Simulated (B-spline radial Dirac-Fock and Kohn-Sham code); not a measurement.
# X-ray emission lines of Lr³⁰⁺

System: Lr³⁰⁺ in the configuration [Xe] 4f14 5d5.

The computed values come from a radial atomic solver: ΔSCF Dirac-Fock with Breit, self-energy and vacuum polarisation, finite nucleus, configuration average. A line energy is the difference of two single-hole energies; the list is a selection of electric-dipole transitions between resolved j subshells. No correlation.

```tsv
line	energy (eV)	wavelength (Å)
Kβ2' (K-N3)	151471.2	0.081853
Kβ2'' (K-N2)	151017.9	0.082099
Kβ1 (K-M3)	147096.3	0.084288
Kβ3 (K-M2)	145481.9	0.085223
Kα1 (K-L3)	130598.6	0.094935
Kα2 (K-L2)	123853.7	0.10011
Lγ4 (L1-O3)	29905.1	0.41459
Lγ3 (L1-N3)	28606.7	0.43341
Lγ2 (L1-N2)	28153.4	0.44039
Lγ1 (L2-N4)	27948.1	0.44362
Lγ5 (L2-N1)	26952.0	0.46002
Lβ3 (L1-M3)	24231.8	0.51166
Lβ1 (L2-M4)	23932.2	0.51806
Lβ4 (L1-M2)	22617.4	0.54818
Lβ7 (L3-O1)	21935.7	0.56522
Lβ2 (L3-N5)	21282.8	0.58255
Lβ15 (L3-N4)	21203.2	0.58474
Lη (L2-M1)	21175.9	0.58550
Lβ6 (L3-N1)	20207.1	0.61357
Lα1 (L3-M5)	17486.8	0.70902
```
